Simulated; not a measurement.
`[F][InH][GeH3]` + `O=CO` → `O=C[O][GeH3]` + `[F][InH2]`  (cleavage of the Ge–In bond)

Gas-phase electronic energies from the program, PBE0-D4/def2-TZVP geometries. CCSD(T)/CBS adds triple-zeta CCSD(T) − MP2 to the extrapolated MP2 energy (def2 sets, frozen cores). This one scheme is used for every species. DFT in def2-TZVPP. Elements past krypton have def2 core potentials. For Ge, In outer-core shells are correlated without core-valence functions, which leaves a few kJ/mol of doubt a bond. Scalar relativity is left out up to krypton. Each species was taken in one conformer, which may not be the lowest.

CCSD(T)/CBS gives +25.5 kJ/mol.

(1) Another level gave +21.6 kJ/mol. Which?
A. BHLYP/def2-TZVPP
B. r2SCAN0/def2-TZVPP
C. PBE-D4/def2-TZVPP
D. SCS-MP2/def2-TZVPP

Largest T1 diagnostic among the species: 0.016.

Answers

(1) A. BHLYP 21.6, r2SCAN0 26.8, PBE-D4 34.1, SCS-MP2/def2-TZVPP 13.8 kJ/mol.

The D4 term adds −3.3 kJ/mol with B3LYP and −1.6 kJ/mol with PBE0; it sums over pairs of atoms, weighted by their polarisabilities, and B3LYP, whose exchange is more repulsive, gets the larger term. At CCSD(T), def2-SVP lies −4.7 kJ/mol from the extrapolated value and def2-TZVPP −7.7 kJ/mol.

B3LYP here is the variant with VWN-RPA as its local correlation; programs differ in this.

CCSD(T)/CBS has its own doubt, a few kJ/mol and more with outer-core shells, so smaller differences from it don't rank the levels.

Wall times of runs on species here (4 to 8 atoms): PBE-D4/def2-TZVPP single point (4 runs), 0.9 to 3.5 s each; PBE0-D4/def2-TZVP vibrational analysis (4 runs), 18 s to 3.1 min each. They ran on 2 threads of AMD EPYC or Intel Xeon 6975P-C (where recorded). Some hosts were shared, so the times are rough. The program was a development build.
